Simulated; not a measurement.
C₁₁H₁₀O₃S, SMILES C=Cc1cc(S(C)(=O)=O)c2ccoc2c1. Heavy atoms are numbered as in [CH2:1]=[CH:2][c:3]1[cH:4][c:5]([S:6]([CH3:7])(=[O:8])=[O:9])[c:10]2[cH:11][cH:12][o:13][c:14]2[cH:15]1.

The numbers are results of PBE-D3(BJ)/def2-SVP, not measurements.

Bond lengths of the relaxed neutral molecule (Å): C1–C2 1.350, C2–C3 1.471, C3–C4 1.424, C3–C15 1.415, C4–C5 1.395, C5–S6 1.804, C5–C10 1.411, S6–C7 1.814, S6–O8 1.483, S6–O9 1.481, C10–C11 1.440, C10–C14 1.422, C11–C12 1.372, C12–O13 1.373, O13–C14 1.369, C14–C15 1.391.

### Question
How do the bond lengths change in the relaxed anion? (The exact figures need the calculation; the answer reports its results.)

### Answer

```
bond     neutral (Å)  anion (Å)
-------  -----------  ---------
C1–C2          1.350      1.370
C2–C3          1.471      1.449
C3–C4          1.424      1.414
C3–C15         1.415      1.451
C4–C5          1.395      1.408
C5–S6          1.804      1.749
C5–C10         1.411      1.443
S6–C7          1.814      1.834
S6–O8          1.483      1.494
S6–O9          1.481      1.492
C10–C11        1.440      1.428
C10–C14        1.422      1.423
C11–C12        1.372      1.386
C12–O13        1.373      1.389
O13–C14        1.369      1.376
C14–C15        1.391      1.396
```
